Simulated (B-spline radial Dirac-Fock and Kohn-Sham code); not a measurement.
**Characteristic X-ray lines: Md¹⁰⁺**

System: mendelevium as Md¹⁰⁺, configuration [Rn] 5f5.

Level of theory: Dirac-Fock (average of configuration) total-energy differences with a finite nucleus, the Breit interaction including its frequency dependence, and self-energy and vacuum-polarisation corrections; an atomic code on a B-spline grid. A line energy is the difference of two single-hole energies; the list is a selection of electric-dipole transitions between resolved j subshells. Correlation energy is missing from these numbers.

```
 line  energy (eV)  wavelength (Å)
 K-P3     145548.7        0.085184
 K-P2     145522.3        0.085199
 K-O3     145239.6        0.085365
 K-O2     145134.4        0.085427
 Kβ2'     144088.1        0.086048
Kβ2''     143689.8        0.086286
  Kβ1     139951.6        0.088591
  Kβ3     138505.3        0.089516
  Kα1     124161.9        0.099857
  Kα2     118080.5         0.10500
L1-P3      28428.4         0.43613
L1-P2      28401.9         0.43653
```

Values without a named source are computed, but for edge energies of neutral atoms, which are taken from tables.
